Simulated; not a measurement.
One composition, many first guesses: C3H6Ge2. Multiplicity 1 throughout.

A. C1=[CH][GeH2][Ge][CH2]1
B. [CH]1=[GeH][CH2][GeH]=[CH]1
C. C#[C][Ge]([CH3])=[GeH2]
D. [GeH][C]1=C[C@@H]1[GeH3]
E. [CH2]=[GeH][GeH]1[CH]=[CH]1

Q: Which start leads to the lowest structure found with PBE/def2-TZVP, restricted as run?

A: A (final structure: same bonds; Cs).

|  | first stationary point | final structure | point group | ΔE (kcal/mol) |
|---|---|---|---|---|
| A | minimum | same bonds | Cs | 0.0 |
| B | minimum | same bonds | C2 | 18.4 |
| C | minimum | same bonds | C1 | 24.5 |
| D | minimum | same bonds | C1 | 59.4 |
| E | minimum | same bonds | Cs | 47.7 |

ΔE is the electronic energy of the final structure above the lowest one found. Bonds are judged by distance (1.2 times the sum of covalent radii, 1.32 for bridging hydrogen, 1.5 where pieces are held stiffly; atoms across a flat four-ring of two O, N, S or halogen bridges, and doubly bridged s-block atoms, are not joined). An optimiser finds the nearest stationary point, so a lower structure may exist. Each isomer stands in the conformation that its start led to.
B: The multiplicity was held at 1; other spin states were not compared, and one may lie lower.
